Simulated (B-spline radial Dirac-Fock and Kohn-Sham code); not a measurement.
Level of theory: relativistic Hartree-Fock (Dirac-Fock) wave functions, averaged over the configuration; an atomic code on a B-spline grid.

**Question.** This computed X-ray form factor belongs to an atom or ion in its tabulated ground configuration. Which?

```tsv
sin θ/λ (Å⁻¹)	f₀
0.05	60.921
0.1	60.684
0.3	58.247
0.5	53.813
0.8	45.038
1.4	28.330
1.8	21.253
3	13.052
5	7.013
```

**Answer.** Bk³⁶⁺, with 61 electrons in [Kr] 4d10 4f14 5s1. f₀ tends to the number of electrons as s goes to zero, which the first rows give only roughly, and the rate of fall reflects the nuclear charge, 97.
